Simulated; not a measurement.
`[CH3][Sn]([OH])([OH])[Cl]` + NH₃ → `[NH2][Sn]([OH])([OH])[Cl]` + CH₄  (ligand exchange at the Sn–C bond)

Calculated with an electronic-structure code (gas phase, PBE0-D4/def2-TZVP geometries, no zero-point term in ΔE). CCSD(T)/CBS is the MP2 limit (def2-TZVPP, def2-QZVPP) plus CCSD(T) − MP2 in def2-TZVPP, frozen cores. This one scheme is used for every species. Functionals use def2-TZVPP. Elements past krypton have def2 core potentials. For Sn outer-core shells are correlated without core-valence functions, which leaves a few kJ/mol of doubt a bond. One conformer a species, not always the lowest.

(1) Is it downhill or uphill in electronic energy at CCSD(T)/CBS, and by how much? (An estimate is asked.)

(2) What do these levels give: PBE-D4, r2SCAN-D4, PBE-QIDH, revPBE, LC-ωPBE, CCSD/def2-TZVPP? (Best estimate.)

Largest T1 diagnostic among the species: 0.013.

Results:

(1) Computed: Downhill: ΔE = -6.3 kJ/mol.

(2) Computed: PBE-D4 -6.8, r2SCAN-D4 -10.3, PBE-QIDH -6.6, revPBE -7.2, LC-ωPBE -7.8, CCSD/def2-TZVPP -6.8 kJ/mol.

At CCSD(T), def2-SVP lies −6.9 kJ/mol from the extrapolated value and def2-TZVPP −1.0 kJ/mol. In def2-TZVPP, CCSD(T) changes the Hartree–Fock value by +5.5 kJ/mol (the triples alone add −0.5 kJ/mol) and MP2 changes it by +6.1 kJ/mol.

Wall-clock times of runs on species here (4 to 10 atoms): PBE0-D4/def2-TZVPP single point (4 runs), 0.25 to 3.4 s each; PBE0-D4/def2-TZVP vibrational analysis (4 runs), 1.7 s to 2.6 min each. They ran on 2 to 4 threads of various AMD EPYC, Arm Neoverse and Intel Xeon processors (where recorded). Some hosts were shared, and the program was a development build.
